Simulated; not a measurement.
All-electron atom: Lr I in [Rn] 5f14 6d1 7s1 7p1 (not the ground configuration). All-electron calculation, Dirac Kohn-Sham, LDA (Slater exchange, Perdew-Wang correlation), spin-unpolarised, spherical densities, finite nucleus; open shells are shared between the two j in proportion to 2j + 1; Fermi nuclear charge, rms radius 5.95 fm (estimated from 0.836 A^(1/3) + 0.57 fm). Program: a radial shooting solver on a logarithmic mesh with Libxc functionals.

Spin-orbit splittings of the eigenvalues, e(l+1/2) - e(l-1/2), with zeta = 2 splitting/(2l+1) and mean radii in bohr:

[
 {"shell": "2p", "occ.": "6", "splitting (eV)": "6823", "zeta (eV)": "4549", "<r> j=l-1/2": "0.03734", "<r> j=l+1/2": "0.04919"},
 {"shell": "3p", "occ.": "6", "splitting (eV)": "1618", "zeta (eV)": "1078", "<r> j=l-1/2": "0.1150", "<r> j=l+1/2": "0.1361"},
 {"shell": "3d", "occ.": "10", "splitting (eV)": "303.4", "zeta (eV)": "121.4", "<r> j=l-1/2": "0.1165", "<r> j=l+1/2": "0.1225"},
 {"shell": "4p", "occ.": "6", "splitting (eV)": "445.1", "zeta (eV)": "296.8", "<r> j=l-1/2": "0.2621", "<r> j=l+1/2": "0.3020"},
 {"shell": "4d", "occ.": "10", "splitting (eV)": "77.58", "zeta (eV)": "31.03", "<r> j=l-1/2": "0.2948", "<r> j=l+1/2": "0.3060"},
 {"shell": "4f", "occ.": "14", "splitting (eV)": "21.93", "zeta (eV)": "6.267", "<r> j=l-1/2": "0.2873", "<r> j=l+1/2": "0.2926"},
 {"shell": "5p", "occ.": "6", "splitting (eV)": "119.0", "zeta (eV)": "79.35", "<r> j=l-1/2": "0.5494", "<r> j=l+1/2": "0.6329"},
 {"shell": "5d", "occ.": "10", "splitting (eV)": "17.41", "zeta (eV)": "6.965", "<r> j=l-1/2": "0.6865", "<r> j=l+1/2": "0.7147"},
 {"shell": "5f", "occ.": "14", "splitting (eV)": "2.659", "zeta (eV)": "0.7596", "<r> j=l-1/2": "0.9781", "<r> j=l+1/2": "1.014"},
 {"shell": "6p", "occ.": "6", "splitting (eV)": "18.45", "zeta (eV)": "12.30", "<r> j=l-1/2": "1.303", "<r> j=l+1/2": "1.592"},
 {"shell": "6d", "occ.": "1", "splitting (eV)": "0.7451", "zeta (eV)": "0.2980", "<r> j=l-1/2": "2.793", "<r> j=l+1/2": "3.106"},
 {"shell": "7p", "occ.": "1", "splitting (eV)": "1.037", "zeta (eV)": "0.6915", "<r> j=l-1/2": "4.484", "<r> j=l+1/2": "5.625"}
]

Time and hardware: the run behind this took 0.27 s of wall time on one thread (processor not recorded).
